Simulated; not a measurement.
Results of a calculation; reference values are marked as such.
Nb+, 40 electrons, occupied as [Kr] 4d4. Level of theory: scalar-relativistic Kohn-Sham, PBE, spin-polarised, spherical densities, point nucleus; open shells are filled with parallel spins first (spin-orbit coupling, left out, can overturn this in heavy ions) (a radial shooting solver on a logarithmic mesh with Libxc functionals).

Local quantities along the radius. ELF = 1/(1 + alpha^2) is the electron localisation function; alpha = (tau - tau_W)/tau_unif compares the Pauli kinetic energy density with that of the uniform gas (summed over spins); s = |grad rho|/(2 (3 pi^2)^(1/3) rho^(4/3)) is the reduced gradient. tau is taken from the large components.

| r (bohr) | ELF | alpha | s |
|---|---|---|---|
| 0.001414 | 1.000 | 0.02119 | 0.6186 |
| 0.001633 | 1.000 | 0.02122 | 0.5880 |
| 0.001886 | 1.000 | 0.02140 | 0.5623 |
| 0.002178 | 1.000 | 0.02172 | 0.5409 |
| 0.002516 | 1.000 | 0.02222 | 0.5233 |
| 0.002905 | 0.999 | 0.02293 | 0.5092 |
| 0.003355 | 0.999 | 0.02387 | 0.4985 |
| 0.003875 | 0.999 | 0.02511 | 0.4907 |
| 0.004475 | 0.999 | 0.02671 | 0.4858 |
| 0.005168 | 0.999 | 0.02877 | 0.4837 |
| 0.005969 | 0.999 | 0.03142 | 0.4844 |
| 0.006893 | 0.999 | 0.03487 | 0.4880 |
| 0.007961 | 0.998 | 0.03938 | 0.4946 |
| 0.009194 | 0.998 | 0.04538 | 0.5043 |
| 0.01062 | 0.997 | 0.05349 | 0.5176 |
| 0.01236 | 0.996 | 0.06544 | 0.5358 |
| 0.01428 | 0.993 | 0.08161 | 0.5574 |
| 0.01649 | 0.989 | 0.1051 | 0.5836 |
| 0.01904 | 0.981 | 0.1403 | 0.6145 |
| 0.02199 | 0.964 | 0.1943 | 0.6495 |
| 0.02539 | 0.928 | 0.2791 | 0.6866 |
| 0.02933 | 0.854 | 0.4133 | 0.7208 |
| 0.03387 | 0.722 | 0.6205 | 0.7417 |
| 0.03912 | 0.545 | 0.9137 | 0.7319 |
| 0.04517 | 0.390 | 1.250 | 0.6716 |
| 0.05217 | 0.313 | 1.483 | 0.5573 |
| 0.06025 | 0.321 | 1.455 | 0.4223 |
| 0.06958 | 0.411 | 1.197 | 0.3220 |
| 0.08036 | 0.555 | 0.8951 | 0.2865 |
| 0.09281 | 0.687 | 0.6753 | 0.3082 |
| 0.1072 | 0.760 | 0.5612 | 0.3668 |
| 0.1238 | 0.770 | 0.5472 | 0.4453 |
| 0.143 | 0.703 | 0.6502 | 0.5274 |
| 0.1651 | 0.540 | 0.9224 | 0.5813 |
| 0.1907 | 0.353 | 1.355 | 0.5484 |
| 0.2202 | 0.278 | 1.612 | 0.4014 |
| 0.2543 | 0.354 | 1.351 | 0.2493 |
| 0.2937 | 0.541 | 0.9215 | 0.2093 |
| 0.3392 | 0.702 | 0.6511 | 0.2656 |
| 0.3917 | 0.773 | 0.5420 | 0.3707 |
| 0.4524 | 0.767 | 0.5517 | 0.5056 |
| 0.5225 | 0.669 | 0.7029 | 0.6629 |
| 0.6034 | 0.442 | 1.123 | 0.8001 |
| 0.6968 | 0.226 | 1.853 | 0.7772 |
| 0.8048 | 0.202 | 1.987 | 0.5217 |
| 0.9294 | 0.403 | 1.218 | 0.3358 |
| 1.073 | 0.674 | 0.6948 | 0.3576 |
| 1.25 | 0.775 | 0.5386 | 0.4846 |
| 1.443 | 0.753 | 0.5732 | 0.6379 |
| 1.667 | 0.659 | 0.7186 | 0.8077 |
| 1.925 | 0.518 | 0.9643 | 0.9888 |
| 2.223 | 0.373 | 1.296 | 1.179 |
| 2.567 | 0.259 | 1.691 | 1.392 |
| 2.965 | 0.175 | 2.168 | 1.673 |
| 3.424 | 0.110 | 2.840 | 2.093 |
| 3.954 | 0.060 | 3.945 | 2.757 |
| 4.567 | 0.027 | 5.969 | 3.847 |
| 5.274 | 0.010 | 10.04 | 5.736 |
| 6.091 | 0.003 | 19.25 | 9.217 |
| 7.034 | 0.001 | 43.03 | 16.03 |
| 8.124 | 0.000 | 114.8 | 30.37 |

On this mesh the ELF has minima near r = 0.052, 0.22, 0.80 bohr, which separate the shells, and maxima near 0.12 (0.77), 0.39 (0.77), 1.2 (0.78).

Self-consistent cycle (total energy in hartree, residual of the potential): 1: -3817.069021, 5e+00; 2: -3818.934468, 2e+00; 3: -3819.441175, 5e-01; 4: -3819.455151, 2e-01; 5: -3819.462872, 9e-03; 6: -3819.462565, 9e-03; 7: -3819.462587, 5e-04; 8: -3819.462588, 1e-04; 9: -3819.462587, 9e-06; 10: -3819.462587, 5e-06; 11: -3819.462587, 7e-07; 12: -3819.462587, 2e-07; 13: -3819.462587, 7e-09.

Timing: the run behind this needed 0.24 s on one thread (processor not recorded).
